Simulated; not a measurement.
A set of 12 reactions (group exchange), with CCSD(T)/CBS values in kJ/mol:

| reaction | ΔE |
| --- | --- |
| `FC(Cl)C[SiH3]` + `N[SiH2][AlH2]` → `N[SiH]([AlH2])[SiH3]` + `CC(F)Cl` | -10.0 |
| `N#CCC#N` + `CC=N` → `CC(=N)C#N` + `CC#N` | -34.6 |
| `FC(Cl)C[SiH3]` + `FC1[SiH2]S1` → `[SiH3]C1[SiH2]S1` + `FCC(F)Cl` | -26.6 |
| `CC[SiH2]P` + `COC(C)=O` → `CCC(=O)OC` + `C[SiH2]P` | -11.2 |
| `F[SiH2]O[SiH3]` + `CCCS` → `F[SiH2]CS` + `CCO[SiH3]` | 175.7 |
| `COB(O)F` + `CC(C)Br` → `COB(O)C(C)C` + `FBr` | 355.6 |
| `[SiH3]N[SiH2][SeH]` + `C=CC[SiH3]` → `[SiH3]/C=C/C[SiH3]` + `N[SiH2][SeH]` | 50.8 |
| `[CH3][Ge]([CH3])([OH])[F]` + `[OH][GeH2][F]` → `[CH3][GeH]([OH])[F]` + `[CH3][GeH]([OH])[F]` | -4.1 |
| `N[Si]1(F)CCO1` + CH₄ → `C[Si]1(F)CCO1` + NH₃ | 73.6 |
| `COBS` + `[CH3][AlH2]` → `[CH3][AlH][BH]S` + CH₃OH | 144.7 |
| `C[S][Mg][NH2]` + `[CH2]1[CH2][AlH]1` → `[CH3][Al]1[CH2][CH2]1` + `[NH2][Mg][SH]` | -78.7 |
| `NC(O)N[SiH3]` + `C=CC` → `C=C(C)[SiH3]` + `NC(N)O` | 49.0 |

Calculated with an electronic-structure code (gas phase, PBE0-D4/def2-TZVP geometries, no zero-point term in ΔE). CCSD(T)/CBS adds triple-zeta CCSD(T) − MP2 to the extrapolated MP2 energy (def2 sets, frozen cores). This one scheme is used for every species. Functionals use def2-TZVPP. B3LYP here is the variant with VWN-RPA as its local correlation; programs differ in this. For Br, Ge, Mg, Se outer-core shells are correlated without core-valence functions, which leaves a few kJ/mol of doubt a bond. Scalar relativity is left out up to krypton. One conformer a species, not always the lowest.

Problem. Give the mean, mean absolute and largest difference (level minus CCSD(T)/CBS, kJ/mol) for: r2SCAN-D4, ωB97X-V, B2PLYP, PBE, r2SCAN, B3LYP, HF/def2-TZVPP, MP2/def2-TZVPP, CCSD/def2-TZVPP, CCSD(T)/def2-TZVPP, HF/def2-QZVPP, MP2/def2-QZVPP, HF/CBS(def2), CCSD/CBS(def2). (Estimate.)

Solution. Computed: 
| level | mean | mean absolute | largest |
| --- | --- | --- | --- |
| r2SCAN-D4 | -1.9 | 4.0 | 8.9 |
| ωB97X-V | -0.9 | 3.3 | -13.6 |
| B2PLYP | 0.9 | 2.4 | 8.3 |
| PBE | -6.8 | 9.4 | -23.5 |
| r2SCAN | -1.8 | 4.0 | 9.3 |
| B3LYP | -0.6 | 4.1 | 9.3 |
| HF/def2-TZVPP | 7.7 | 9.5 | 35.1 |
| MP2/def2-TZVPP | 2.7 | 4.1 | 15.1 |
| CCSD/def2-TZVPP | 1.3 | 2.0 | 4.9 |
| CCSD(T)/def2-TZVPP | 0.1 | 0.9 | 2.4 |
| HF/def2-QZVPP | 7.7 | 9.5 | 30.4 |
| MP2/def2-QZVPP | 2.6 | 3.8 | 13.7 |
| HF/CBS(def2) | 7.7 | 9.5 | 29.8 |
| CCSD/CBS(def2) | 1.2 | 1.6 | 5.2 |

The largest T1 diagnostic in the set is 0.014, for `COC(C)=O` (customary mark 0.02).

CCSD(T)/CBS is a level of theory with its own doubt, and the functionals carry their triple-zeta basis error, so these figures describe this set and don't rank the functionals.

Wall times of runs on species here (2 to 18 atoms): PBE0-D4/def2-TZVPP single point (46 runs), 0.25 to 6.5 s each on 2 to 4 threads, plus one NVIDIA H100 GPU for 2 of the runs; wB97X-V/def2-TZVPP single point (46 runs), 0.75 to 17 s each on 2 to 4 threads, plus one NVIDIA H100 GPU for 2 of the runs; PBE0-D4/def2-TZVP relaxation (46 runs), 0.85 s to 1.8 min each on 2 to 4 threads, plus one NVIDIA H100 GPU for 4 of the runs; PBE0-D4/def2-TZVP vibrational analysis (38 runs), 1.7 s to 3.8 min each on 2 to 4 threads, plus one NVIDIA H100 GPU for 2 of the runs. They ran on various AMD EPYC, Arm Neoverse and Intel Xeon processors (where recorded). Some hosts and some GPUs were shared, so the times are rough. The program was a development build.
